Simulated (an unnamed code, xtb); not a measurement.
**Two structures of C3H4N2O3S**

Structure X is `O=S(=O)(O)c1ncc[nH]1`, a singlet and structure Y is a singlet given by its coordinates. Both are isolated molecules in the gas phase, relaxed with PBE-D3(BJ)/def2-SVP; the shapes shown needn't be the lowest conformers.

X (Å):

```xyz
13

C     0.5598    0.0355   -0.2931
C     2.1219    1.0692    0.7258
C     1.0402    1.0393    1.6041
N     1.8066    0.4413   -0.4534
N     0.0440    0.3761    0.9293
O     0.3240   -1.8776   -2.1282
O    -1.7403   -1.0297   -0.8101
O    -0.7321    0.3696   -2.6015
S    -0.4514   -0.8134   -1.4812
H     0.0380    0.3529   -3.2118
H     3.1105    1.5135    0.8953
H     0.9046    1.4173    2.6226
H    -0.9047    0.1507    1.2394
```

Y (Å):

```xyz
13

C     0.7071   -0.3642   -0.5594
C     1.9717   -0.0173   -1.0115
C     1.7190    0.3761    1.1638
N     2.6068    0.4536    0.1148
N     0.5557   -0.1208    0.7802
O    -1.0664   -2.3027   -0.8983
O    -1.7670    0.0749   -1.4033
O    -0.1455   -1.0252   -2.9454
S    -0.5817   -1.0754   -1.5470
H     2.4334   -0.0679   -2.0014
H     3.5681    0.7967    0.1585
H     1.9805    0.6979    2.1800
H    -2.1856   -0.0884   -0.5295
```

Close contacts (Å): C1–C2 1.39, C1–N5 1.37, C1–S9 1.77, C2–N4 1.38, C3–N4 1.38, C3–N5 1.32, O6–S9 1.47, O7–S9 1.66, O8–S9 1.47, C2–H10 1.09, C3–H12 1.10, N4–H11 1.02, O7–H13 0.98.

Q: Which of the two would you expect CCSD(T)/def2-SVP + ΔMP2/def2-TZVPP electronic energies to favour?

A: Structure Y; the calculation gives E(Y) − E(X) = −9.9 kJ/mol.

The same difference at several levels:

```json
{"level": "GFN2-xTB", "geometry": "GFN2-xTB", "E(Y) − E(X) (kJ/mol)": "−0.7", "departure from the last row (kJ/mol)": "+9.2", "job, with rough time for the two": "optimisation"}
{"level": "HF/STO-3G", "geometry": "GFN2-xTB", "E(Y) − E(X) (kJ/mol)": "−14.0", "departure from the last row (kJ/mol)": "−4.1", "job, with rough time for the two": "single point, 0.54 s"}
{"level": "r2SCAN-D4/def2-SVP", "geometry": "GFN2-xTB", "E(Y) − E(X) (kJ/mol)": "−7.0", "departure from the last row (kJ/mol)": "+2.9", "job, with rough time for the two": "single point, 5.4 s"}
{"level": "PBE-D3(BJ)/def2-SVP", "geometry": "PBE-D3(BJ)/def2-SVP", "E(Y) − E(X) (kJ/mol)": "−5.8", "departure from the last row (kJ/mol)": "+4.1", "job, with rough time for the two": "optimisation, 59 s"}
{"level": "HF/def2-SVP", "geometry": "PBE-D3(BJ)/def2-SVP", "E(Y) − E(X) (kJ/mol)": "−19.5", "departure from the last row (kJ/mol)": "−9.7", "job, with rough time for the two": "part of the CCSD(T) run"}
{"level": "MP2/def2-SVP", "geometry": "PBE-D3(BJ)/def2-SVP", "E(Y) − E(X) (kJ/mol)": "−6.9", "departure from the last row (kJ/mol)": "+3.0", "job, with rough time for the two": "part of the CCSD(T) run"}
{"level": "CCSD(T)/def2-SVP", "geometry": "PBE-D3(BJ)/def2-SVP", "E(Y) − E(X) (kJ/mol)": "−11.3", "departure from the last row (kJ/mol)": "−1.4", "job, with rough time for the two": "single point"}
{"level": "CCSD(T)/def2-SVP + ΔMP2/def2-TZVPP", "geometry": "PBE-D3(BJ)/def2-SVP", "E(Y) − E(X) (kJ/mol)": "−9.9", "departure from the last row (kJ/mol)": "", "job, with rough time for the two": "single point, 2.5 min"}
```

GFN2-xTB finds them nearly level. The largest departure from CCSD(T)/def2-SVP + ΔMP2/def2-TZVPP is that of HF/def2-SVP, 9.7 kJ/mol. The last row adds to CCSD(T) the change of the MP2 difference between the two basis sets, here +1.4 kJ/mol.

With thermal terms from frequencies at re-optimised GFN2-xTB minima (ideal gas, soft modes damped towards free rotors, one conformer each, 298.15 K, 1 atm): on the last row, ΔE + ΔZPE = −9.8, ΔH = −9.7, ΔG = −10.0 kJ/mol.

The correlated steps freeze 13 core orbitals. Run with the unnamed code, xtb 6.7.1; the last row on 4 threads of Arm Neoverse V1 on a shared host.
